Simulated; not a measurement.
Cu(IH)Ph (C9H9CuN2), 21 atoms. Hardware: 4 threads of Intel Xeon 6975P-C on a shared host.

Correlated methods freeze 20 core orbitals.

Task: How many basis functions does each of these runs have, and roughly what does it cost? BHLYP-D4/def2-TZVP, charge 0 singlet, energy, from earlier orbitals; r2SCAN-D4/def2-TZVP, charge 0 singlet, energy and forces, from earlier orbitals; PBE-D4/def2-TZVP, charge 0 triplet at the geometry of the charge 0 singlet, energy, from earlier orbitals; PBE-D4/def2-SVP, charge 0 singlet, energy, from earlier orbitals; PBE-D4/def2-SVP, charge 0 singlet, relaxation, 5 steps; MP2/def2-SVP, charge 0 singlet, energy, from earlier orbitals; r2SCAN-D4/def2-TZVP, charge 0 triplet at the geometry of the charge 0 singlet, energy, from earlier orbitals; PBE-D4/def2-TZVP, charge -1 doublet at the geometry of the charge 0 singlet, energy, from earlier orbitals; B2PLYP/def2-TZVP, charge 1 doublet at the geometry of the charge 0 singlet, energy, from earlier orbitals; PBE0-D4/def2-TZVP, charge -1 doublet at the geometry of the charge 0 singlet, energy; B2PLYP/def2-TZVP, charge 0 singlet, energy, from earlier orbitals; PBE0-D4/def2-TZVP, charge 0 singlet, energy, from earlier orbitals.

Result: Other jobs shared the machine, so times can vary by a factor of up to 3. A dash marks memory too small to be measured apart from the calling script's.

```
                                                                                                         run  functions  fitting or Cholesky vectors  wall time  peak host memory (GiB)
                                            PBE-D4/def2-SVP, charge 0 singlet, energy, from earlier orbitals        230                         2672        5 s                       –
                                               MP2/def2-SVP, charge 0 singlet, energy, from earlier orbitals        230                         2418        7 s                    0.83
                                                      PBE-D4/def2-SVP, charge 0 singlet, relaxation, 5 steps        230                         2672       20 s                       –
                             r2SCAN-D4/def2-TZVP, charge 0 singlet, energy and forces, from earlier orbitals        440                         2779       24 s                     1.1
                                         BHLYP-D4/def2-TZVP, charge 0 singlet, energy, from earlier orbitals        440                         3291       26 s                     2.4
                                          PBE0-D4/def2-TZVP, charge 0 singlet, energy, from earlier orbitals        440                         2868       27 s                     2.2
   PBE-D4/def2-TZVP, charge 0 triplet at the geometry of the charge 0 singlet, energy, from earlier orbitals        440                         2779       30 s                     2.7
                                           B2PLYP/def2-TZVP, charge 0 singlet, energy, from earlier orbitals        440                         3114       43 s                     2.5
r2SCAN-D4/def2-TZVP, charge 0 triplet at the geometry of the charge 0 singlet, energy, from earlier orbitals        440                         2779       50 s                     1.5
  PBE-D4/def2-TZVP, charge -1 doublet at the geometry of the charge 0 singlet, energy, from earlier orbitals        440                         2779       54 s                     2.7
                        PBE0-D4/def2-TZVP, charge -1 doublet at the geometry of the charge 0 singlet, energy        440                         3114       59 s                       3
   B2PLYP/def2-TZVP, charge 1 doublet at the geometry of the charge 0 singlet, energy, from earlier orbitals        440                         3114       77 s                     3.2
```
